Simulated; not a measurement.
Reaction (ligand exchange at the Si–C bond): `[AlH2][SiH2]BC[SiH3]` + CH₃SH → `CS[SiH3]` + `CB[SiH2][AlH2]`

Computed with an electronic-structure code on PBE0-D4/def2-TZVP structures; ΔE is electronic, products minus reactants. CCSD(T)/CBS is the MP2 limit (def2-TZVPP, def2-QZVPP) plus CCSD(T) − MP2 in def2-TZVPP, frozen cores. This one scheme is used for every species. Functionals use def2-TZVPP. B3LYP here is the variant with VWN-RPA as its local correlation; programs differ in this. Each species was taken in one conformer, which may not be the lowest.

| level | ΔE (eV) |
| --- | --- |
| r2SCAN-D4 | -0.44 |
| PBE0-D4 | -0.42 |
| PBE | -0.44 |
| r2SCAN | -0.45 |
| PBE0 | -0.44 |
| B3LYP | -0.45 |
| SCS-MP2/def2-TZVPP | -0.40 |
| HF/def2-QZVPP | -0.48 |

Question: What does CCSD(T)/CBS give? (Best estimate.)

Answer: the program gave: -0.41 eV. The listed levels differ from it by -0.03, -0.01, -0.03, -0.04, -0.03, -0.04, 0.01, -0.07 eV.

Largest T1 diagnostic among the species: 0.014.

In def2-TZVPP, CCSD(T) changes the Hartree–Fock value by +0.11 eV (the triples alone add +0.01 eV) and MP2 changes it by +0.09 eV.

CCSD(T)/CBS has its own doubt, a few kJ/mol and more with outer-core shells, so smaller differences from it don't rank the levels.

Wall times of runs on species here (6 to 15 atoms): PBE0-D4/def2-TZVPP single point (4 runs), 0.35 to 5.5 s each; CCSD(T)/def2-TZVPP single point (4 runs), 1.4 s to 17 min each. They ran on 2 to 4 threads of various Arm Neoverse and Intel Xeon processors. The hosts were shared, so the times are rough. The program was a development build.
